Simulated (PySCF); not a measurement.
## Po⁺: ionisation energy

Po⁺ [Xe] 4f14 5d10 6s2 6p3 (4S) → Po²⁺ [Xe] 4f14 5d10 6s2 6p2 (3P), as a difference of total energies. Computed with PySCF 2.14 in x2c-QZVPPall (16s10p9d6f1g, 142 functions), with scalar relativity by spin-free X2C-1e. The calculations carry no spin-orbit coupling.

| method | ionisation energy (eV) |
| --- | --- |
| UHF | 17.486 |
| TPSS | 17.820 |
| MN15 | 18.062 |

Spin-orbit coupling is strong in these open shells (close to jj coupling). The scalar numbers leave it out and a first-order estimate fails, so it can dominate the gap to the real levels.

For comparison: 19.3 ± 1.7 eV (semi-empirical (NIST evaluation); NIST Atomic Spectra Database, ionization energies).
